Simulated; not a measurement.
Trial structure: H8Si4, drawn as [SiH3]/[SiH]=[SiH]/[SiH3].

```xyz
12

Si     0.6830     0.6611    -0.3505
Si    -0.6830    -0.6611     0.3505
Si    -2.8547    -0.3259    -0.0435
Si     2.8547     0.3259     0.0435
H      0.2431     1.8368    -1.1159
H     -0.2431    -1.8368     1.1159
H     -3.0217     0.9099    -0.8227
H     -3.3953    -1.4631    -0.8028
H     -3.5703    -0.2019     1.2349
H      3.3953     1.4631     0.8028
H      3.0217    -0.9099     0.8227
H      3.5703     0.2020    -1.2349
```
Charge 0, spin multiplicity 1.

Question: Where does a relaxation with PBE-D3(BJ)/def2-TZVP, restricted as run take it?

Answer: After 6 energy evaluations the energy has fallen by 34.12 kJ/mol and the intended bonds are there. The end point (C2h): first-order saddle, 62i cm⁻¹. The lowest imaginary mode moves mainly H6, H5, H12, H9, H8. The symmetry of the start probably held the run here.
Pushed off the saddle, the structure relaxes by a further 0.20 kJ/mol and now the bonds are those of the previous point (now against before: another conformation, H–Si–Si–Si torsions 14/21/106° against 0/120°). The end point (Ci): minimum.

Final geometry:
```xyz
12

Si     0.7391     0.7415    -0.2753
Si    -0.7391    -0.7415     0.2753
Si    -3.0125    -0.3650    -0.0355
Si     3.0125     0.3650     0.0355
H      0.3239     1.7816    -1.2663
H     -0.3239    -1.7816     1.2663
H     -3.1538     0.8156    -0.9412
H     -3.6657    -1.5527    -0.6709
H     -3.7110    -0.0870     1.2591
H      3.6657     1.5527     0.6709
H      3.1538    -0.8156     0.9411
H      3.7110     0.0870    -1.2591
```

Another start of this set ends 122.4 kJ/mol lower at this level ([SiH2]1[SiH2][SiH2][SiH2]1; D2d). Bonds are judged by distance (1.2 times the sum of covalent radii, 1.32 for bridging hydrogen, 1.5 where pieces are held stiffly; atoms across a flat four-ring of two O, N, S or halogen bridges, and doubly bridged s-block atoms, are not joined).
